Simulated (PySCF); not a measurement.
**Working out the ionisation energy of Rn⁺**

Rn⁺ [Xe] 4f14 5d10 6s2 6p5 (2P) → Rn²⁺ [Xe] 4f14 5d10 6s2 6p4 (3P). All numbers are calculated (PySCF 2.14, scalar relativity by spin-free X2C-1e, in x2c-TZVPPall). Frozen: [Xe] 4f14 5d10. Energies in hartree (1 hartree = 27.21139 eV):

```json
{"part": "UHF", "Rn⁺ (lower)": "-23555.654893", "Rn²⁺ (upper)": "-23554.961689"}
{"part": "CCSD correlation", "Rn⁺ (lower)": "-0.116093", "Rn²⁺ (upper)": "-0.090241"}
{"part": "(T)", "Rn⁺ (lower)": "-0.002860", "Rn²⁺ (upper)": "-0.001903"}
```

Task: What does Hartree-Fock give?

Result: (-23554.961689) − (-23555.654893) = 0.693204 hartree = 18.863 eV.

Task: What do CCSD and CCSD(T) give?

Result: The CCSD correlation energies differ by 0.025852 hartree = 0.703 eV and the triples by 0.000957 hartree = 0.026 eV, so CCSD gives 19.566 eV and CCSD(T) 19.592 eV.

Reference: 18.99 ± 0.06 eV (theoretical estimate listed by NIST; NIST Atomic Spectra Database, ionization energies), between the lowest levels; spin-orbit coupling is absent from the calculation.

What remains against the reference includes basis incompleteness, the frozen core and higher excitations.
